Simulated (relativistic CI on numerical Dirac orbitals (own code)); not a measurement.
# No⁴²⁺: sensitivity of the levels to the model

Base calculation: Dirac-Coulomb-Breit CI, separate exchange-only KLI orbitals for each configuration, model QED (radiative potential, 1s self-energy scaled to tabulated hydrogen-like ionisation energies), unscaled Slater integrals.

Configuration list (outside the closed core [Ar] 3d10 4s2): 4p6.4d10.4f14, 4p6.4d10.4f13.5s, 4p6.4d10.4f12.5s2, 4p6.4d10.4f13.5p, 4p6.4d10.4f12.5s.5p, 4p6.4d10.4f13.5d, 4p6.4d10.4f12.5p2, 4p6.4d10.4f12.5s.5d, 4p6.4d9.4f14.5s, 4p6.4d9.4f13.5s2, 4p6.4d10.4f13.5f, 4p6.4d10.4f12.5p.5d, 4p6.4d9.4f13.5s.5p, 4p6.4d9.4f14.5p, 4p6.4d10.4f13.6s, 4p6.4d10.4f12.5d2, 4p6.4d10.4f13.5g, 4p6.4d9.4f13.5p2, 4p6.4d9.4f13.5s.5d, 4p6.4d10.4f13.6p, 4p6.4d8.4f14.5s2, 4p6.4d9.4f14.5d, 4p5.4d10.4f13.5s2, 4p6.4d10.4f13.6d, 4p6.4d9.4f13.5p.5d, 4p5.4d10.4f14.5s, 4p6.4d8.4f14.5s.5p, 4p6.4d10.4f13.6f, 4p5.4d10.4f13.5s.5p, 4p6.4d9.4f14.5f, 4p6.4d10.4f13.7s, 4p6.4d9.4f13.5d2, 4p6.4d8.4f14.5p2, 4p6.4d10.4f13.7p, 4p6.4d8.4f14.5s.5d, 4p5.4d10.4f14.5p. Levels of other configurations are missing.

Variants: (1) valence Slater integrals scaled by 0.9; (2) only the first 3 configurations; (3) one mean potential for all configurations. Shifts of the energy above 4p6.4d10.4f14 1S_0, in eV, for the lowest level and the first level of each name with at least 55 % of one term (blank where a level changes its place among those of its configuration and J or its character, or is not in the variant):

```
                 Level     Base    Δ(1)    Δ(2)    Δ(3)
    4p6.4d10.4f14 1S_0    0.000   0.000   0.000   0.000
4p6.4d10.4f13.5s 3F°_4  286.068  +0.040  +0.034  -0.425
4p6.4d10.4f13.5s 3F°_2  307.893  +0.037  +0.087  -0.424
 4p6.4d10.4f13.5p 3D_3  376.999  +0.182          -0.452
 4p6.4d10.4f13.5p 3G_3  398.975  +0.126          -0.444
 4p6.4d10.4f13.5p 3G_5  527.721  +0.103          -0.430
 4p6.4d10.4f13.5p 3F_4  531.646  -0.300          -0.427
 4p6.4d10.4f13.5p 3D_1  547.656  +0.329          -0.422
4p6.4d10.4f12.5s2 3H_6  582.755  +0.687  +1.311  +0.595
4p6.4d10.4f12.5s2 3F_4  584.530  +0.517  +1.527  +0.574
4p6.4d10.4f12.5s2 3P_0  602.478  -1.035  +2.240  +0.464
4p6.4d10.4f12.5s2 3H_5  603.812  +0.753  +1.300  +0.750
4p6.4d10.4f12.5s2 3F_3  606.667  +0.509  +1.497  +0.728
4p6.4d10.4f12.5s2 3P_2  612.765  -0.055  +1.714  +0.690
```

At this charge energies of transitions that change n are usually good to better than 1 %, and those within a shell (Δn = 0) to a few per cent.

Ionisation energy from the two ground configurations alone: base 2080.35 eV. The NIST ASD value (theoretical) is 1920 eV. The gap of more than 2 % comes from missing correlation, or from a tabulated value that is itself an estimate.

LS names give the leading component of a level, which can be under half, so a name can repeat, a term be missing and a line seem to break the LS rules.

Timing: 4 timed runs behind this took 0.24 to 8.3 s of wall time each, on one thread (processor not recorded).
